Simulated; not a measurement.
Consider the redistribution: `[NH]=[W](=[NH])([F])[Cl]` + `BN[SiH](C)C` → `[CH3][W](=[NH])(=[NH])[F]` + `BN[SiH](C)Cl`.

Computed with an electronic-structure code on PBE0-D4/def2-TZVP structures; ΔE is electronic, products minus reactants. CCSD(T)/CBS adds triple-zeta CCSD(T) − MP2 to the extrapolated MP2 energy (def2 sets, frozen cores). DFT in def2-TZVPP. B3LYP here is the variant with VWN-RPA as its local correlation; programs differ in this. def2 core potentials past Kr. For W outer-core shells are correlated without core-valence functions, which leaves a few kJ/mol of doubt a bond. Each species was taken in one conformer, which may not be the lowest.

```
   level  ΔE (eV)
B3LYP-D4     0.26
 ωB97X-V     0.23
```

Q: What does CCSD(T)/CBS give? (An estimate is asked.)

A: The calculation gave: +0.21 eV. The listed levels differ from it by 0.05, 0.02 eV.

Largest T1 diagnostic among the species: 0.020.

From PBE to PBE0 (25 % exact exchange), in def2-TZVPP and without D4, ΔE moves by −0.03 eV. In def2-TZVPP, CCSD(T) changes the Hartree–Fock value by +0.04 eV (the triples alone add +0.03 eV) and MP2 changes it by +0.12 eV.

CCSD(T)/CBS has its own doubt, a few kJ/mol and more with outer-core shells, so smaller differences from it don't rank the levels.

Wall-clock times of runs on species here (7 to 15 atoms): PBE0-D4/def2-TZVPP single point (4 runs), 2.9 to 4 s each; wB97X-V/def2-TZVPP single point (4 runs), 8.5 to 10 s each; PBE0-D4/def2-TZVP relaxation (4 runs), 22 to 63 s each; CCSD(T)/def2-TZVPP single point (4 runs), 3.1 to 12 min each. They ran on 4 threads of Arm Neoverse V1 or Arm Neoverse V2. The hosts were shared, and the program was a development build.
